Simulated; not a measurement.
Reaction (ligand exchange at the Si–C bond): `C=C[SiH2]S` + NH₃ → `N[SiH2]S` + `C=C`

Program: an electronic-structure code. Geometries: PBE0-D4/def2-TZVP. ΔE: electronic, gas phase. CCSD(T)/CBS is the MP2 limit (def2-TZVPP, def2-QZVPP) plus CCSD(T) − MP2 in def2-TZVPP, frozen cores. This one scheme is used for every species. Each species was taken in one conformer, which may not be the lowest.

```csv
species,CCSD/def2-TZVPP energy (Eh)
`C=C[SiH2]S`,-766.43718
NH₃,-56.46834
`N[SiH2]S`,-744.49838
`C=C`,-78.42519
```

Problem. Work out ΔE.

Solution. ΔE = (-744.49838) + (-78.42519) − (-766.43718) − (-56.46834) = -0.01805 Eh = -47.4 kJ/mol. CCSD(T)/CBS gives -45.8 kJ/mol.

Largest T1 diagnostic among the species: 0.011.

The D4 term adds +4.0 kJ/mol with B3LYP and +2.4 kJ/mol with PBE0; it sums over pairs of atoms, weighted by their polarisabilities, and B3LYP, whose exchange is more repulsive, gets the larger term. Leaving LDA and LC-ωPBE aside and taking each functional with its dispersion term where it has one, the values, not all of them listed here, spread over 13.3 kJ/mol, from CAM-B3LYP-D4 to revPBE-D4.

B3LYP here is the variant with VWN-RPA as its local correlation; programs differ in this.

Wall-clock times of runs on species here (4 to 10 atoms): revPBE-D4/def2-TZVPP single point (4 runs), 0.45 to 3.1 s each; PBE0-D4/def2-TZVP vibrational analysis (4 runs), 7.5 s to 3.6 min each. They ran on 2 threads of AMD EPYC 7R13 or Arm Neoverse V1. The hosts were shared with other jobs. The program was a development build.
